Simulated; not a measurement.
W(NMe)2F2 (C₂H₆F₂N₂W), relaxed as a singlet with RKS PBE0-D4/def2-SVP, starting from the GFN2-xTB geometry. Force threshold 0.02 eV/Å.

In the def2 sets W takes a core potential; there is no spin–orbit coupling.

Start:

Cartesian coordinates in Å:
```
W -0.760 -0.517 1.011
N 0.976 -0.884 0.776
C 2.327 -0.982 0.335
H 2.844 -0.026 0.485
H 2.871 -1.756 0.890
H 2.364 -1.231 -0.732
N -1.383 0.607 -0.236
C -1.576 1.490 -1.338
H -2.639 1.719 -1.482
H -1.043 2.432 -1.165
H -1.191 1.039 -2.261
F -1.017 0.257 2.749
F -1.772 -2.147 0.967
```

```csv
step,energy (eV),largest force component (eV/Å),SCF passes
1,-12395.7793,2.065,18
2,-12396.0248,0.397,27
3,-12396.0435,0.191,23
4,-12396.0539,0.127,21
5,-12396.0577,0.103,23
6,-12396.0599,0.067,23
7,-12396.0618,0.063,23
8 (rejected),-12396.0608,0.250,22
9,-12396.0634,0.185,22
10,-12396.0677,0.099,22
11 (rejected),-12396.0658,0.262,22
12,-12396.0692,0.121,23
13,-12396.0701,0.459,24
14,-12396.0740,0.182,23
15,-12396.0756,0.100,23
16,-12396.0772,0.070,23
17,-12396.0791,0.057,22
18,-12396.0798,0.114,22
19,-12396.0809,0.049,24
20,-12396.0816,0.002,22
21,-12396.0820,0.021,23
22,-12396.0821,0.044,23
23,-12396.0823,0.011,17
```

Force components are those of the run's own axes.

End:

```xyz
13

W    -0.7995   -0.4479    1.2041
N     0.8606   -0.8511    0.8678
C     2.1136   -0.9055    0.2067
H     2.9055   -0.4731    0.8423
H     2.3915   -1.9515   -0.0090
H     2.1028   -0.3516   -0.7488
N    -1.3756    0.5630   -0.0911
C    -1.3905    1.3108   -1.2955
H    -2.1770    0.9363   -1.9731
H    -1.6051    2.3734   -1.0886
H    -0.4256    1.2557   -1.8299
F    -0.8139    0.5946    2.7753
F    -1.7869   -2.0530    1.1398
```

By distances, no bond broke or formed. The bond that changes most is W1–N7, from 1.79 to 1.74 Å (atoms count from 1).

The force fell under the threshold at step 20, but the optimiser went on. No frequencies were taken in this run, so the end may be a saddle point.

Run time 67 s (4 threads of Arm Neoverse V1 on a shared host).
